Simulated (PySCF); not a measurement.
From one molecule to another.

First species: C₆H₁₀F₂.
Z-matrix (Å and degrees, GFN2-xTB geometry), rows numbered from 1:
```
C 
C   1  1.3187
C   2  1.4977  1  124.16
C   3  1.5296  2  111.17  1   120.48
F   4  1.3813  3  109.50  2    64.86
C   4  1.5361  3  112.63  2  -175.74
C   6  1.5194  4  112.48  3   179.85
F   6  1.3820  4  107.78  3    59.17
H   1  1.0763  2  121.92  3  -179.93
H   1  1.0779  2  121.76  3     0.56
H   2  1.0818  1  120.88  3   179.28
H   3  1.0940  2  109.51  1  -120.01
H   3  1.0905  2  110.64  1     0.08
H   4  1.0979  3  110.71  2   -52.16
H   6  1.0980  4  109.64  3   -55.96
H   7  1.0878  6  109.98  4   -60.67
H   7  1.0861  6  109.36  4    59.34
H   7  1.0869  6  109.97  4   179.45
```

Second species: C4H3NO3.
Z-matrix (Å and degrees, GFN2-xTB geometry), rows numbered from 1:
```
O 
C   1  1.1930
O   2  1.3294  1  127.16
C   3  1.3708  2  120.23  1     0.09
C   4  1.4198  3  124.31  2   179.78
N   5  1.3003  4  109.94  3  -179.93
O   6  1.3459  5  107.74  4    -0.03
C   7  1.3335  6  109.97  5     0.03
H   2  1.1016  1  125.07  3  -179.95
H   5  1.0696  4  128.43  3     0.14
H   8  1.0708  4  132.98  3    -0.11
```

Levels: PBE0/def2-SVPD for dipole moment, HOMO energy, LUMO energy, HOMO–LUMO gap, static isotropic polarisability and electronic spatial extent ⟨r²⟩ about the centre of nuclear charge; TDDFT PBE0/def2-SVPD for lowest singlet excitation; TDA PBE0/def2-SVPD for lowest triplet excitation (Tamm–Dancoff); GFN2-xTB for rotational constant A and rotational constant C. Geometries: GFN2-xTB. Each structure is a single optimised conformer of the isolated species, non-relativistic unless stated. Electronic properties by PySCF.

The conformers computed, where there is a choice (atom-mapped SMILES and torsion angles):
- `[CH2:1]=[CH:2][CH2:3][C@@H:4]([F:5])[C@H:6]([CH3:7])[F:8]`: C1–C2–C3–C4 120°, C2–C3–C4–F5 65°, C3–C4–C6–C7 180°
- `[O:1]=[CH:2][O:3][c:4]1[cH:5][n:6][o:7][cH:8]1`: O1–C2–O3–C4 0°, C2–O3–C4–C5 180°

(1) Which of the two has the higher T1 energy, and by how much?

(2) Which of the two has the higher LUMO energy, and by how much?

(3) Which of the two has the higher rotational constant C, and by how much?

(4) Which has the higher static isotropic polarisability?

(5) Which of the two has the higher HOMO energy, and by how much?

(6) Which has the higher rotational constant A?

(7) Which has the higher HOMO–LUMO gap?

(8) Which of the two has the higher dipole moment, and by how much?

## Answers

(1) The first: 4.46 eV against 4.19 eV, a difference of 0.27 eV.

(2) The first: 0.14 eV against -1.05 eV, a difference of 1.19 eV.

(3) The second: 1.226 GHz against 0.922 GHz, a difference of 0.304 GHz.

(4) The first: 75.6 au against 60.1 au, a difference of 15.5 au.

(5) The first: -7.67 eV against -7.85 eV, a difference of 0.18 eV.

(6) The second: 6.115 GHz against 3.575 GHz, a difference of 2.540 GHz.

(7) The first: 7.81 eV against 6.80 eV, a difference of 1.01 eV.

(8) The second: 2.82 D against 0.26 D, a difference of 2.56 D.

On the first: No computed singlet falls in the visible range (750 to 380 nm, 1.65 to 3.26 eV); S1 lies 4.13 eV above its blue end. The dipole equals about 0.9 × 10⁻³⁰ C·m (1 D = 3.33564 × 10⁻³⁰ C·m).

On the second: The principal polarisabilities are 37.9, 64.3 and 78.2 au; their mean is the isotropic value. The 6 singlets span 5.84 to 7.26 eV, and their oscillator strengths add up to 0.34.

Time and hardware: of two timed runs behind this (TDDFT PBE0/def2-SVPD; inputs of 11 to 18 atoms), the shorter took 24 s of wall time and the longer 47 s, on one thread of Arm Neoverse V2 or Intel Xeon Platinum 8488C. The hosts were shared, so the times are rough.
